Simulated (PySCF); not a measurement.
Geometries of 2 isomers of C2H5GeN2P, from PBE0-D3(BJ)/def2-SVP geometry optimisation, gas phase in PySCF. One conformer each, no zero-point energy, no frequencies.

Task: Which is lower in electronic energy at this level?
A.
```xyz
11
angstrom
N      0.877   -2.720   -0.738
C      1.334   -1.730   -0.346
C      1.917   -0.474    0.107
N      1.289    0.599    0.329
Ge    -0.557    0.879    0.145
P     -1.838   -1.009    0.608
H      3.014   -0.518    0.238
H     -0.871    1.952    1.197
H     -0.717    1.453   -1.275
H     -1.940   -1.422   -0.753
H     -3.030   -0.218    0.560
```
B.
```xyz
11
angstrom
Ge    -1.866    0.043   -0.088
N      0.012   -0.050    0.029
C      0.784   -1.036    0.534
P      2.473   -0.683    0.411
C      1.956    0.834   -0.346
N      0.658    1.009   -0.471
H     -2.356   -1.262    0.553
H     -2.224    0.132   -1.573
H     -2.308    1.280    0.697
H      0.297   -1.919    0.952
H      2.613    1.626   -0.713
```

Result: B. That is `[GeH3][n]1cpcn1`, 18.0 kcal/mol below the other.

```json
{"SMILES": "[GeH3][n]1cpcn1", "atoms numbered as above": "[GeH3:1][n:2]1[cH:3][p:4][cH:5][n:6]1", "E (Eh)": "-2605.95228", "relative (kcal/mol)": "0.0", "relative (kJ/mol)": "0.0", "dipole (D)": "3.02"}
{"SMILES": "N#C/C=[N]\\[GeH2][PH2]", "atoms numbered as above": "[N:1]#[C:2]/[CH:3]=[N:4]\\[GeH2:5][PH2:6]", "E (Eh)": "-2605.92362", "relative (kcal/mol)": "18.0", "relative (kJ/mol)": "75.2", "dipole (D)": "1.82"}
```

As drawn, the lower has an aromatic ring and an N–N linkage, which the higher lacks; the higher has a C≡N group and a C=N bond, which the lower lacks.

Of two timed runs behind this (PBE0-D3(BJ)/def2-SVP geometry optimisation; inputs of 11 atoms), the shorter took 72 s of wall time and the longer 2.2 min, on one thread of Arm Neoverse N1 or Arm Neoverse V1. The hosts were shared with other jobs.
